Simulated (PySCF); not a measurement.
W(SeMe2)(CO)5, C7H6O5SeW (singlet state).
Cartesian coordinates in Å at the PBE0-D3(BJ)/def2-SVP level; atoms count from 1:
```
atom  x, y, z in Å
W1     0.6314   -0.0457   -1.1194
Se2    0.4010    0.0129    1.5521
C3    -0.8888   -1.3816    1.9619
C4    -0.7738    1.5205    1.9052
H5    -1.7737   -1.2721    1.3215
H6    -1.1636   -1.3235    3.0236
H7    -0.4003   -2.3423    1.7554
H8    -1.6659    1.4543    1.2697
H9    -1.0471    1.5279    2.9686
H10   -0.2107    2.4298    1.6591
C11    0.7990   -0.0926   -3.1137
O12    0.8843   -0.1207   -4.2604
C13    2.6885   -0.1080   -0.9418
O14    3.8302   -0.1382   -0.8635
C15   -1.4126    0.0206   -1.2541
O16   -2.5596    0.0574   -1.2971
C17    0.6981    2.0112   -1.1581
O18    0.7278    3.1573   -1.1775
C19    0.5684   -2.1036   -1.0784
O20    0.5299   -3.2493   -1.0535
```

Computed, not measured: TDDFT CAM-B3LYP/def2-SVPD, vertical, gas phase, core orbitals frozen in the response, def2 core potentials past Kr in PySCF 2.14.0, density-fitted response routines. Spin–orbit coupling is left out.

| state | E (eV) | E (hartree) | f | symmetry | main configurations (H = HOMO, L = LUMO) |
| --- | --- | --- | --- | --- | --- |
| S1 | 3.22 | 0.1183 | 0.0094 | A′ | H→L (84%), H-2→L+1 (13%) |
| S2 | 3.27 | 0.1201 | 0.0002 | – | H-2→L (82%), H→L+1 (9%) |
| S3 | 3.32 | 0.1218 | 0.0085 | A″ | H-1→L (77%), H-2→L+2 (17%) |
| S4 | 3.43 | 0.1261 | 0.0000 | – | H→L+1 (72%), H-1→L+2 (20%) |
| S5 | 3.58 | 0.1315 | 0.0001 | – | H-1→L+2 (76%), H→L+1 (14%), H-2→L (8%) |
| S6 | 3.73 | 0.1370 | 0.0019 | – | H→L+2 (87%), H-1→L+1 (11%) |
| S7 | 3.85 | 0.1415 | 0.015 | A′ | H-1→L+1 (83%), H→L+2 (10%) |
| S8 | 3.98 | 0.1462 | 0.0023 | A′ | H→L+3 (62%), H-2→L+1 (32%) |
| S9 | 4.06 | 0.1493 | 0.0046 | A″ | H-1→L+3 (63%), H-2→L+2 (31%) |
| S10 | 4.20 | 0.1543 | 0.0000 | – | H-2→L+3 (99%) |

Triplets, Tamm–Dancoff:

```csv
state,E (eV),λ (nm),"main configurations (H = HOMO, L = LUMO)"
T1,2.80,442.2,H→L (91%)
T2,2.88,430.0,H-1→L (92%)
T3,3.14,394.8,"H-2→L (83%), H→L+1 (10%)"
T4,3.33,372.9,"H→L+1 (83%), H-2→L (8%)"
```

The lowest singlet lies at 3.22 eV (385 nm, visible) and is weak; its leading configuration is HOMO→LUMO (84%). The strongest level in the table is S7 at 3.85 eV (322 nm, f = 0.015). For S1 the Löwdin share of tungsten is 48% in HOMO and at most 10% in LUMO; for S7 the Löwdin share of tungsten is 50% in HOMO-1 and at most 15% in LUMO+1. Of the 10 states listed, 1 reaches f = 0.01 and 4 stay under 0.0005. The listed states span 0.98 eV. Weighted by f, the mean energy of these states is 3.62 eV. S1 lies in the visible range (380 to 750 nm), at 385 nm, f = 0.0094; light of that wavelength is violet, and its complementary colour is yellow-green; a Tamm–Dancoff triplet lies at 442 nm, without intensity as long as spin–orbit coupling is left out. Symmetry labels in Cs follow from the direction of the transition dipole and are given only for states with f of 0.002 or more. Only the lowest 10 singlets were computed, as vertical energies without vibronic structure.

The TDDFT CAM-B3LYP/def2-SVPD run behind this (20 atoms in its input) took 3.7 min of wall time on 2 threads of Intel Xeon Platinum 8488C, with a peak memory of 3.7 GiB. The host was shared with other jobs, which can slow a run.
